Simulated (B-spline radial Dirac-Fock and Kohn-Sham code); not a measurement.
# Ionisation of each subshell: U³⁷⁺

System: the U³⁷⁺ ion, [Kr] 4d10 4f9; nuclear rms radius 5.8571 fm (A = 238).

Method: Dirac-Fock (average of configuration) total-energy differences with a finite nucleus, the Breit interaction including its frequency dependence, and self-energy and vacuum-polarisation corrections. Computed with a radial finite-basis atomic code. No correlation. Energies are counted from the vacuum level.

All terms are in eV, carry their sign (relaxation lowers the binding energy) and add up to the binding energy; ⟨r⟩ is the mean radius of the orbital in the initial state.

```tsv
subshell	−ε (Koopmans)	relaxation	Gaunt	retardation	self-energy	vacuum polarisation	binding energy	⟨r⟩ (bohr)
K (1s)	117792.9	-82.38	-530.74	51.17	-341.38	85.17	116974.7	0.014
L1 (2s)	23274.9	-41.42	-65.20	5.10	-55.86	13.42	23130.9	0.057
L2 (2p1/2)	22467.8	-47.05	-109.71	10.57	-4.94	1.58	22318.3	0.046
L3 (2p3/2)	18633.9	-41.18	-69.91	16.59	-5.19	-0.39	18533.8	0.056
M1 (3s)	6933.3	-16.72	-13.57	1.10	-13.25	3.17	6894.0	0.147
M2 (3p1/2)	6568.5	-18.10	-22.46	1.82	-1.56	0.42	6528.6	0.138
M3 (3p3/2)	5670.0	-15.39	-14.06	3.46	-1.44	-0.11	5642.4	0.156
M4 (3d3/2)	5097.4	-18.50	-10.40	1.05	0.77	-0.13	5070.2	0.134
M5 (3d5/2)	4916.2	-17.57	-7.51	1.14	0.31	-0.12	4892.5	0.140
N1 (4s)	2701.0	-3.42	-3.84	0.36	-3.78	0.91	2691.3	0.312
N2 (4p1/2)	2534.8	-3.59	-6.12	0.53	-0.43	0.12	2525.3	0.309
N3 (4p3/2)	2280.5	-2.77	-3.73	0.99	-0.41	-0.03	2274.6	0.340
N4 (4d3/2)	2014.6	-3.08	-2.48	0.28	0.19	-0.03	2009.5	0.332
N5 (4d5/2)	1965.8	-2.81	-1.72	0.31	0.07	-0.03	1961.6	0.341
N6,7 (4f)	1628.1	-3.41	-0.44	0.05	0.14	-0.02	1624.4	0.323
```

For the deepest level, K (1s), the Breit terms make up -0.410 % of the binding energy, QED -0.219 % and orbital relaxation -0.070 %.

Going to the tabulated ground configuration of the next ion removes an electron from N6,7 (4f), computed at 1624.4 eV. NIST lists 1590 ± 80 eV as the ionisation energy of this species (theoretical), -34.42 eV from the computed value, within the stated uncertainty.
